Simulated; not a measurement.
Values are calculated unless marked as measured or tabulated.
Coulomb parameter of the 5f shell of the neptunium ion Np3+ in the model configuration [Rn] 5f3 7p1, as a second difference U = [E(n + 1) + E(n - 1) - 2 E(n)] / (1)^2 with all orbitals relaxed. "Bare": the charge of the atom changes with n. "Screened": the 7p shell takes up the change at fixed total charge, which measures U(5f,5f) + U(7p,7p) - 2 U(5f,7p). Level of theory: scalar-relativistic Kohn-Sham, r2SCAN, spin-unpolarised, spherical densities, finite nucleus; meta-GGA in the generalised Kohn-Sham scheme; Fermi nuclear charge, rms radius 5.7436 fm (a radial shooting solver on a logarithmic mesh with Libxc functionals).

case         configuration  E - E(n) (eV)
start         [Rn] 5f3 7p1          0.000
bare +1       [Rn] 5f4 7p1        -26.795
bare -1       [Rn] 5f2 7p1         41.056
screened +1       [Rn] 5f4        -13.372
screened -1   [Rn] 5f2 7p2         18.215

U(bare) = 14.261 eV, U(screened by 7p) = 4.844 eV, against the Slater integral F0(5f,5f) = 19.298 eV with frozen orbitals.

Run times: 5 timed runs behind this needed 0.15 to 0.16 s of wall time each (median 0.15 s), on one thread (processor not recorded).
